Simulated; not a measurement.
Species: the actinium ion Ac2+. Configuration: [Rn] 7s1. Calculated with a radial shooting solver on a logarithmic mesh with Libxc functionals: scalar-relativistic Kohn-Sham, revPBE, spin-unpolarised, spherical densities, finite nucleus; Fermi nuclear charge, rms radius 5.6697 fm.

Local quantities along the radius. ELF = 1/(1 + alpha^2) is the electron localisation function; alpha = (tau - tau_W)/tau_unif compares the Pauli kinetic energy density with that of the uniform gas; r v_xc is r times the local exchange-correlation potential (hartree bohr). tau is taken from the large components.

| r (bohr) | ELF | alpha | r v_xc |
|---|---|---|---|
| 0.001453 | 0.999 | 0.02553 | -0.1938 |
| 0.001706 | 0.999 | 0.02803 | -0.2107 |
| 0.002002 | 0.999 | 0.03122 | -0.2298 |
| 0.00233 | 0.999 | 0.03511 | -0.2501 |
| 0.002735 | 0.998 | 0.04046 | -0.2735 |
| 0.003209 | 0.998 | 0.04763 | -0.2989 |
| 0.003736 | 0.997 | 0.05686 | -0.3246 |
| 0.004384 | 0.995 | 0.07035 | -0.3529 |
| 0.005145 | 0.992 | 0.08975 | -0.3817 |
| 0.005989 | 0.987 | 0.1167 | -0.4089 |
| 0.007029 | 0.975 | 0.1595 | -0.4363 |
| 0.008248 | 0.951 | 0.2262 | -0.4611 |
| 0.009679 | 0.901 | 0.3322 | -0.4823 |
| 0.01127 | 0.807 | 0.4891 | -0.4982 |
| 0.01322 | 0.650 | 0.7338 | -0.5103 |
| 0.01552 | 0.476 | 1.048 | -0.5192 |
| 0.01807 | 0.365 | 1.319 | -0.5292 |
| 0.0212 | 0.337 | 1.404 | -0.5547 |
| 0.02488 | 0.400 | 1.224 | -0.6102 |
| 0.02896 | 0.526 | 0.9493 | -0.6858 |
| 0.03399 | 0.660 | 0.7171 | -0.7692 |
| 0.03988 | 0.735 | 0.6004 | -0.8392 |
| 0.0468 | 0.731 | 0.6062 | -0.8852 |
| 0.05449 | 0.643 | 0.7450 | -0.9019 |
| 0.06394 | 0.476 | 1.048 | -0.8965 |
| 0.07504 | 0.357 | 1.341 | -0.8971 |
| 0.08735 | 0.384 | 1.266 | -0.9582 |
| 0.1025 | 0.540 | 0.9237 | -1.087 |
| 0.1203 | 0.680 | 0.6853 | -1.200 |
| 0.14 | 0.701 | 0.6529 | -1.244 |
| 0.1643 | 0.566 | 0.8756 | -1.211 |
| 0.1929 | 0.346 | 1.376 | -1.133 |
| 0.2263 | 0.321 | 1.453 | -1.162 |
| 0.2635 | 0.514 | 0.9727 | -1.334 |
| 0.3092 | 0.690 | 0.6699 | -1.478 |
| 0.3628 | 0.707 | 0.6439 | -1.506 |
| 0.4224 | 0.584 | 0.8443 | -1.416 |
| 0.4957 | 0.373 | 1.296 | -1.264 |
| 0.5817 | 0.331 | 1.420 | -1.203 |
| 0.6772 | 0.507 | 0.9854 | -1.286 |
| 0.7947 | 0.653 | 0.7285 | -1.338 |
| 0.9326 | 0.606 | 0.8070 | -1.288 |
| 1.094 | 0.443 | 1.120 | -1.174 |
| 1.274 | 0.361 | 1.330 | -1.091 |
| 1.495 | 0.458 | 1.087 | -1.090 |
| 1.755 | 0.635 | 0.7578 | -1.101 |
| 2.043 | 0.685 | 0.6783 | -1.050 |
| 2.397 | 0.551 | 0.9024 | -0.9212 |
| 2.813 | 0.295 | 1.546 | -0.7686 |
| 3.275 | 0.164 | 2.258 | -0.6654 |
| 3.843 | 0.183 | 2.112 | -0.5993 |
| 4.51 | 0.363 | 1.325 | -0.5080 |
| 5.292 | 0.655 | 0.7251 | -0.4364 |
| 6.161 | 0.854 | 0.4138 | -0.4310 |
| 7.23 | 0.940 | 0.2524 | -0.3610 |
| 8.484 | 0.969 | 0.1786 | -0.2253 |
| 9.877 | 0.979 | 0.1480 | -0.1158 |

On this mesh the ELF has minima near r = 0.021, 0.075, 0.23, 0.58, 1.3, 3.3 bohr, which separate the shells, and maxima near 0.040 (0.74), 0.14 (0.70), 0.36 (0.71), 0.79 (0.65), 2.0 (0.68).

The run behind this took 0.15 s on one thread (processor not recorded).
